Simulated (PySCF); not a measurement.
Isomers of C7H4ClN, one GFN2-xTB conformer each. Single-point energies are computed at PBE0/pcSseg-1 (PySCF, gas phase, no added dispersion term), electronic only.

**Question.** Rank them by PBE0/pcSseg-1 energy, lowest first (kJ/mol).
A. 2-chlorobenzonitrile (`N#Cc1ccccc1Cl`)
B. `C=C1C=C(Cl)C=C1C#N`
C. `N#Cc1cccc(Cl)c1` (3-chlorobenzonitrile)
D. 4-chlorobenzonitrile (`N#Cc1ccc(Cl)cc1`)

**Answer.** D (0.0), C (2.7), A (8.3), B (138.1).

As drawn, the lowest has an aromatic ring, which the highest lacks; the highest has a C=C bond outside aromatic rings, which the lowest lacks. Neighbours about 10 kJ/mol apart or less (N#Cc1ccc(Cl)cc1 and N#Cc1cccc(Cl)c1; N#Cc1cccc(Cl)c1 and N#Cc1ccccc1Cl) can change places with a better method, another conformer or zero-point energy. GFN2-xTB itself gives, in the same order: 0.0, 1.7, 3.4, 123.0. Both levels put the same isomer lowest; measured from each level's own lowest isomer, the values differ by up to 15.1 kJ/mol (C=C1C=C(Cl)C=C1C#N: 123.0 against 138.1).

**Question.** Which frontier levels, dipoles and rotational constants go with these structures?

**Answer.** 
| SMILES | HOMO (eV, PBE0/pcSseg-1) | LUMO (eV) | dipole (D) | A, B, C (MHz) |
| --- | --- | --- | --- | --- |
| N#Cc1ccc(Cl)cc1 | -7.75 | -1.87 | 3.04 | 5704, 701.7, 624.8 |
| N#Cc1cccc(Cl)c1 | -7.86 | -1.91 | 3.92 | 2809, 896.9, 679.9 |
| N#Cc1ccccc1Cl | -7.81 | -1.87 | 5.19 | 2016, 1396, 824.7 |
| C=C1C=C(Cl)C=C1C#N | -7.17 | -3.10 | 3.50 | 3130, 842.2, 663.6 |

**Question.** As an exercise, what shares would exp(−E/RT) give at 1000 K from these electronic energies alone (no entropy, no degeneracies)?

**Answer.** RT = 8.314 kJ/mol: N#Cc1ccc(Cl)cc1 47.8 %, N#Cc1cccc(Cl)c1 34.6 %, N#Cc1ccccc1Cl 17.6 %, C=C1C=C(Cl)C=C1C#N under 0.1 %.

Cost: 4 timed runs behind this (PBE0/pcSseg-1 NMR shielding; inputs of 13 atoms) took 17 to 33 s of wall time each, on one thread (processor not recorded).
